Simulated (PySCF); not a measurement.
CHO$_{2}$ (SMILES O=[C]O), doublet, geometry from GFN2-xTB; HF/pcseg-1 run with PySCF.

This input is right and runs as meant.

PySCF was given this input:
```python
from pyscf import gto, scf

mol = gto.M(
    atom='''
O 
C  1 1.193795
O  2 1.288163 1 133.885068
H  3 0.986091 2 116.499784 1 0.000001
''',
    basis='pcseg-1',
    charge=0,
    spin=1,
    verbose=4,
)

mf = scf.UHF(mol)
mf.kernel()
```

It converges to -188.07806 Eh.

Edit:
```diff
 O  2 1.288163 1 133.885068
-H  3 0.986091 2 116.499784 1 0.000001
+H  3 0.986091 2 2.033305 1 0.000001
 ''',
```

### Question
What does the program do after this edit?

### Answer
The angle in row 4 of the Z-matrix is in radians. The run ends without an error, but with the wrong result: -184.38736 Eh against -188.07806 Eh for the correct input (3.69 Eh). Signs: nuclear repulsion 73.56 Eh in place of 63.41 Eh; <S^2> 0.80 in place of 0.76.

Edit:
```diff
 mf = scf.UHF(mol)
+mf.max_cycle = 2
 mf.kernel()
```

### Question
Predict the outcome of the edited job.

### Answer
max_cycle is too small for the SCF. The run doesn't converge: `SCF not converged.`.

Edit:
```diff
     spin=1,
+    max_memory=4,
 )
```

### Question
What does the program do after this edit?

### Answer
max_memory was typed in GB, but PySCF reads MB. The program accepts it and gives the same energy as the correct input, -188.07806 Eh, so here the slip does no harm.
